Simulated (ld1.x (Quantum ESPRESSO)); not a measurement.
**Scattering properties, ultrasoft potential for plutonium (Pu)**

Pu, ultrasoft, made with ld1.x (Quantum ESPRESSO) 7.5 (PBEsol, scalar-relativistic). Core [Xe] 4f14, reference 5d10 5f6 6s2 6p6 6d0 7s0 7p0 (charge +2). Waves: 6s (bound): rcut 1.80, rcutus 2.35 bohr; 7s (bound, empty): rcut 1.80, rcutus 2.35 bohr; 6p (bound): rcut 2.20, rcutus 2.34 bohr; 7p (bound, empty): rcut 2.20, rcutus 2.34 bohr; 5d (bound): rcut 1.10, rcutus 1.25 bohr; 6d (bound, empty): rcut 1.10, rcutus 1.25 bohr; 5f (bound): rcut 1.30, rcutus 1.80 bohr; 5f channel at 0.2 Ry: rcut 1.30, rcutus 1.80 bohr. Local part: all-electron potential smoothed inside 1.00 bohr (lloc = -1). Core correction: a·sin(br)/r model core inside 1.05 bohr. Augmentation charge: PSQ, radius 1.15 bohr.

The phase is arctan(r·u′/u) with u = r·R(r), unwrapped; energies in Ry, scanned from -11 to 5 Ry. A pole is an energy at which the radial function vanishes at the test radius. The pseudo phase is shifted by a multiple of π to meet the all-electron one at the reference energy, and phase errors are pseudo minus all-electron; the curves can meet again beyond the range given. Levels narrower than the energy grid can be missing from the lists of poles. Where the grid stepped over a known ghost or core level, its pole and its step of π were put in at the level’s energy. n/a: not evaluated, since a narrow level or a reset projector energy made the automatic matching unsafe.

For each channel, where are the poles, and over which energies does the pseudopotential scatter like the atom?

```csv
channel,radius (bohr),reference energy (Ry),"poles, all-electron","poles, pseudo",unbroken range about the reference energy with phases within 0.05 rad,phase error 1 Ry above the reference energy (rad)
s,2.56,-1.06,"-4.38, 3.99","-4.38, 4.32",n/a,n/a
p,2.56,-0.70,-1.98,"-9.67, -1.97",-9.6 to 1.5,+0.001
f,2.56,-1.12,"-0.89, 4.99","-2.49, -0.89",above -2.5,+0.000
```

Note: ghost states, extra bound levels that the all-electron valence spectrum of the same l lacks: p at -131.7 eV, s at -78.0 eV, f at -33.9 eV (d not tested). A true bound ghost makes a file unfit for plane-wave use. Its overlap operator is not positive definite in a basis up to 400 Ry (lowest eigenvalue d -0.21), so the file is unfit for use: the generalised eigenproblem breaks down once the basis is large enough, and its test numbers describe a broken file.

Phases in the p channel:

```csv
E (Ry),all-electron,pseudo
-11.00,1.439,4.579
-10.52,1.435,4.573
-10.04,1.430,4.564
-9.56,1.426,1.447
-9.08,1.421,1.426
-8.60,1.415,1.418
-8.12,1.408,1.410
-7.64,1.400,1.402
-7.16,1.391,1.393
-6.68,1.381,1.382
-6.20,1.368,1.369
-5.72,1.351,1.353
-5.24,1.329,1.331
-4.76,1.298,1.299
-4.28,1.248,1.249
-3.80,1.149,1.150
-3.32,0.842,0.844
-2.84,-0.724,-0.724
-2.36,-1.431,-1.431
-1.88,-1.593,-1.592
-1.40,-1.672,-1.672
-0.92,-1.731,-1.731
-0.44,-1.788,-1.788
0.04,-1.857,-1.856
0.52,-1.954,-1.952
1.00,-2.124,-2.115
1.48,-2.491,-2.451
1.96,-3.288,-3.174
2.44,-3.998,-3.905
2.92,-4.304,-4.246
3.40,-4.449,-4.406
3.88,-4.532,-4.496
4.36,-4.586,-4.554
4.84,-4.625,-4.594
```

The phases are scanned on a grid, which can step over a narrow ghost, so a range of agreement may be shorter than given.

Cost: the calculation behind this took 2.8 s (wall time) on one thread (processor not recorded).
